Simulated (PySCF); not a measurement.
A PySCF script (with the pyscf-properties extension) for the NMR shieldings of SMILES COC(=O)C#C[CH2][GeH2][Cl], C$_{5}$H$_{7}$ClGeO$_{2}$, on a GFN2-xTB geometry:

```python
import basis_set_exchange as bse
import numpy as np
from pyscf import gto, dft
from pyscf.prop import nmr

atoms = """
C     3.752147   -0.180814   -0.067450
O     2.382325    0.044562    0.224131
C     1.529818   -0.890781   -0.226113
O     1.859024   -1.868340   -0.848178
C     0.176091   -0.571036    0.131836
C    -0.980928   -0.408793    0.426408
C    -2.353128   -0.160236    0.757340
Ge   -3.163048    1.203556   -0.474549
Cl   -3.181011    0.433302   -2.419499
H     3.884176   -0.409949   -1.127418
H     4.275268    0.735320    0.195435
H     4.132611   -1.018276    0.522507
H    -2.924648   -1.088063    0.671733
H    -2.424748    0.199322    1.785319
H    -4.589943    1.492516   -0.049280
H    -2.381605    2.496656   -0.472138
"""
names = dict.fromkeys(["C", "O", "Ge", "Cl", "H"], "pcSseg-1")
basis = {el: gto.basis.parse(bse.get_basis(n, elements=[el], fmt="nwchem")) for el, n in names.items()}
mol = gto.M(atom=atoms, basis=basis, charge=0, verbose=0)
mf = dft.RKS(mol, xc="PBE0")
mf.grids.level = 2
mf.grids.alignment = dft.numint.BLKSIZE   # the property module wants whole blocks of grid points
mf.conv_tol = 1e-9
mf.kernel()

calc = nmr.RKS(mf)   # GIAO
C = mf.mo_coeff
Co = C[:, mf.mo_occ > 0]
resp = mf.gen_response(singlet=True, hermi=2)
def vind(x):   # induced exchange potential for any number of trial vectors
    d = np.einsum("pi,xij,qj->xpq", C, 2 * x.reshape(-1, C.shape[1], Co.shape[1]), Co, optimize=True)
    return np.einsum("xpq,pi,qj->xij", resp(d - d.transpose(0, 2, 1)), C, Co, optimize=True).ravel()
mo1, _ = nmr.rhf.solve_mo1(calc, with_cphf=vind)
sigma = calc.kernel(mo1)
for i, s in enumerate(sigma):   # ppm
    print("%2d %-2s %9.2f" % (i, mol.atom_pure_symbol(i), np.trace(s) / 3))
```

Q: What are the results?

A: 
```
 0 C     133.59
 1 O     137.88
 2 C      26.53
 3 O    -119.19
 4 C     106.10
 5 C      95.27
 6 C     175.18
 7 Ge   1354.02
 8 Cl   1037.38
 9 H      27.45
10 H      27.99
11 H      28.01
12 H      29.20
13 H      29.64
14 H      26.29
15 H      26.35
```

These numbers come from an equivalent density-fitted implementation of the same equations, which agrees with the script to about 0.01 ppm for H and up to a few tenths of a ppm for heavy atoms, so last digits may differ.

Relativistic effects, spin–orbit coupling among them, are left out; they matter for Ge and for the light atoms bonded to it.

Size and cost of the density-fitted run: 219 basis functions, 86 s wall time on 1 thread of an Arm Neoverse N1, shared host; peak memory 0.95 GiB.
